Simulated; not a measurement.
The numbers below are computed, except where a source is named.
Species: the uranium ion U35+. Configuration: [Kr] 4d10 4f11.

Level of theory: non-relativistic Kohn-Sham, PBE, spin-polarised, spherical densities, point nucleus; open shells are filled with parallel spins first (spin-orbit coupling, left out, can overturn this in heavy ions); relativity is left out, which matters for an element this heavy (a radial shooting solver on a logarithmic mesh with Libxc functionals).

Energy parts (eV):
| part | energy |
|---|---|
| total | -681753.15 |
| kinetic | 681656.08 |
| electron-nucleus | -1548804.87 |
| Hartree | 195992.62 |
| exchange-correlation | -10596.98 |

Orbitals (lengths in bohr, moments of r in powers of bohr; <r^-3> diverges for s and p1/2; r(90%) holds 90 % of the orbital's charge):
orbital  occ.  eigenvalue (eV)       <r^4>  <r^-3>  r(90%)  <1/r>
1s down     1        -101623.3   3.278e-07       -  0.0292  91.44
1s up       1        -101623.3   3.278e-07       -  0.0292  91.44
2s up       1        -18575.14  0.00005123       -   0.105  21.69
2s down     1        -18574.81  0.00005122       -   0.105  21.69
2p up       3        -18010.83  0.00003175   28150  0.0935  21.73
2p down     3        -18010.64  0.00003174   28150  0.0934  21.73
3s up       1        -5519.318    0.001628       -   0.248  8.562
3s down     1        -5514.026    0.001626       -   0.248  8.567
3p up       3        -5244.461    0.001410    6407   0.240  8.526
3p down     3        -5239.689    0.001408    6416   0.240  8.531
3d up       5        -4732.198   0.0008976    1166   0.216  8.474
3d down     5        -4728.823   0.0008952    1167   0.216  8.479
4s up       1        -2165.699     0.02820       -   0.504  3.988
4s down     1        -2160.737     0.02829       -   0.504  3.983
4p up       3        -2038.274     0.02842    1769   0.506  3.922
4p down     3        -2033.266     0.02852    1764   0.507  3.917
4d up       5        -1802.329     0.02792   300.7   0.507  3.794
4d down     5        -1797.084     0.02806   299.5   0.507  3.788
4f up       7        -1481.045     0.02390   80.12   0.491  3.597
4f down     4        -1474.872     0.02412   79.91   0.492  3.592
5s up       0        -1138.733      0.2885       -   0.895  2.159
5s down     0        -1136.730      0.2898       -   0.896  2.156
5p up       0        -1080.920      0.3091   632.3   0.912  2.110
5p down     0        -1078.945      0.3106   629.8   0.913  2.107

The highest occupied level is 4f down at -1474.9 eV. Virial ratio -V/T = 2.00014.

Run time: the run behind this took 0.18 s (wall time) on one thread (processor not recorded).
